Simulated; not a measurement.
Input (B3LYP-D3(BJ)/def2-TZVP):

Input:
```yaml
crystal:
  periodic: [false, false, false]
  atoms:
    - {symbol: In, position_ang: [0.00607365, -0.01523173, -0.00757234]}
    - {symbol: Br, position_ang: [-0.15132936, 1.95543270, -1.55693978]}
    - {symbol: Br, position_ang: [0.16367695, -1.98583593, 1.54180899]}
basis:
  gaussian:
    orbitals: def2-TZVP
hamiltonian:
  xc: b3lyp
  dispersion: d3bj
total_charge: 1
relax: {f_tol: 0.002, max_steps: 150}
```

Output:

```
Functional definition: B3LYP
integrals: 0.08 GiB planned
1291 factors; their error is unknown
mean field: 0.77 GiB planned
mean field evaluation 1: about -145259.7853 eV, gradient 3.4e1 eV
mean field evaluation 2: about -145248.0017 eV, gradient 7.5e1 eV
mean field evaluation 4: about -145263.6391 eV, gradient 3.2e0 eV
mean field evaluation 8: about -145263.6686 eV, gradient 5.3e-2 eV
mean field evaluation 16: about -145264.3954 eV, gradient 2.3e-5 eV
mean field -145264.39540655 eV, -5338.3680674472 hartree, gradient 2.3e-5 eV, S^2 0.000000; 0 other end points of the search recorded, 0 dependent functions left out
the calculation of the forces begins
reference -145264.39563687 eV, -5338.3680759113 hartree; 45, 45 occupied and 101, 101 virtual orbitals, 1291 factors
relax step   1: F+E_penalty+E_count = -145264.56562763 eV  Δ(F+E_penalty+E_count) = +0.000e0 eV  max|allowed force component| = 1.184e0 eV/Å  Δτ_max = 0.0000 Å  (33 SCF iters, accepted)
these checks for a lower state are left out or cut short: starts, cluster_reference, orbital_swaps, neighbouring_geometries, increment
integrals: 0.08 GiB planned
1291 factors; their error is unknown
mean field: 0.78 GiB planned
mean field -145264.58680304 eV, -5338.3751011381 hartree, gradient 1.7e-5 eV, S^2 0.000000; 0 other end points of the search recorded, 0 dependent functions left out
the calculation of the forces begins
reference -145264.58702732 eV, -5338.3751093804 hartree; 45, 45 occupied and 101, 101 virtual orbitals, 1291 factors
relax step   2: F+E_penalty+E_count = -145264.76540056 eV  Δ(F+E_penalty+E_count) = -1.998e-1 eV  max|allowed force component| = 6.673e-1 eV/Å  Δτ_max = 0.1950 Å  (37 SCF iters, accepted)
these checks for a lower state are left out or cut short: starts, cluster_reference, orbital_swaps, neighbouring_geometries, increment
integrals: 0.08 GiB planned
1291 factors; their error is unknown
mean field: 0.77 GiB planned
mean field evaluation 32: about -145264.6316 eV, gradient 1.0e-3 eV
mean field -145264.63156971 eV, -5338.3767462832 hartree, gradient 4.2e-6 eV, S^2 0.000000; 0 other end points of the search recorded, 0 dependent functions left out
the calculation of the forces begins
reference -145264.63179569 eV, -5338.3767545878 hartree; 45, 45 occupied and 101, 101 virtual orbitals, 1291 factors
relax step   3: F+E_penalty+E_count = -145264.80753105 eV  Δ(F+E_penalty+E_count) = -4.213e-2 eV  max|allowed force component| = 3.228e-2 eV/Å  Δτ_max = 0.0545 Å  (34 SCF iters, accepted)
these checks for a lower state are left out or cut short: starts, cluster_reference, orbital_swaps, neighbouring_geometries, increment
integrals: 0.08 GiB planned
1291 factors; their error is unknown
mean field: 0.77 GiB planned
mean field -145264.63155814 eV, -5338.3767458578 hartree, gradient 1.7e-5 eV, S^2 0.000000; 0 other end points of the search recorded, 0 dependent functions left out
the calculation of the forces begins
reference -145264.63178403 eV, -5338.3767541592 hartree; 45, 45 occupied and 101, 101 virtual orbitals, 1291 factors
relax step   4: F+E_penalty+E_count = -145264.80764769 eV  Δ(F+E_penalty+E_count) = -1.166e-4 eV  max|allowed force component| = 6.842e-4 eV/Å  Δτ_max = 0.0028 Å  (34 SCF iters, accepted)
integrals: 0.08 GiB planned
1291 factors; their error is unknown
mean field: 0.77 GiB planned
mean field evaluation 64: about -145264.6316 eV, gradient 1.3e-3 eV
mean field -145264.63155814 eV, -5338.3767458578 hartree, gradient 1.7e-5 eV, S^2 0.000000; 1 other end points of the search recorded, 0 dependent functions left out
the calculation of the forces begins
reference -145264.63178403 eV, -5338.3767541592 hartree; 45, 45 occupied and 101, 101 virtual orbitals, 1291 factors
Total energy: -145264.80787358 eV, -5338.3832253308 hartree
Atom 0 at     0.006130    -0.015214    -0.007569 Å, force     0.000016     0.000001     0.000004 eV/Å
Atom 1 at    -0.142373     1.843014    -1.468561 Å, force     0.000047    -0.000684     0.000535 eV/Å
Atom 2 at     0.154664    -1.873435     1.453427 Å, force    -0.000063     0.000683    -0.000540 eV/Å
Dipole moment:    -0.000009    -0.000002    -0.000001 e Å
```

It need not be the lowest isomer of its formula.
